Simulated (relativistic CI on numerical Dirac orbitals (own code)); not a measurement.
## Lr9+: q coefficients and field-shift factors

These numbers are calculated, not measured: Dirac-Coulomb-Breit CI, orbitals from a KLI potential per configuration, derivatives by finite differences, unscaled Slater integrals, QED left out (own radial code, finite nucleus).

Configurations in the expansion (outside the closed core [Xe] 4f14 5d10 6p6): 5f⁸6s², 5f¹⁰, 5f⁹6s. Levels of other configurations are missing.

With x = (α/α₀)² − 1 an excitation energy changes as ω = ω₀ + qx; K = 2q/ω₀ is the relative enhancement. Terms are leading LS components, so labels can repeat. The field-shift factor is F = δν/δ⟨r²⟩ for the transition from the lowest level.

Lowest level 5f⁸6s² ⁷F6.

```tsv
Level	ω₀ (cm⁻¹)	q (cm⁻¹)	F (GHz/fm²)
5f⁸6s² ⁵D4	7147.5	-3910	-0.049
5f⁸6s² ⁷F5	12559.0	15720	6.82
5f⁸6s² ⁷F2	16167.4	3571	3.7
5f⁸6s² ⁷F3	17428.6	15380	7.52
5f⁸6s² ⁷F0	21870.4	14250	7.93
5f⁸6s² ⁷F1	22111.4	18750	9.33
5f⁸6s² ⁷F6	26008.4	-1643	3.59
5f⁸6s² ⁷F4	31788.8	12770	8.92
5f⁸6s² ⁵L10	35845.8	7157	7.82
5f⁸6s² ⁵D4	36592.1	15900	10.7
5f⁸6s² ⁵H7	37101.0	4991	7.33
5f⁸6s² ⁵H5	39531.1	9916	9.24
5f⁸6s² ⁷F2	41183.2	16480	11.6
```

At this charge energies of transitions that change n are usually good to better than 1 %, and those within a shell (Δn = 0) to a few per cent. Terms inside the open d or f shell come out 10 to 20 % too wide with unscaled integrals. Levels and lines within the n = 5 or 6 shells can be off by up to 10 % or somewhat more, and those that change n by about 2 %, since core polarisation is missing.

(1) Which transition from the lowest level has the largest |K|?

## Answers

(1) 5f⁸6s² ⁷F5 at 12559.0 cm⁻¹, K = 2.5.
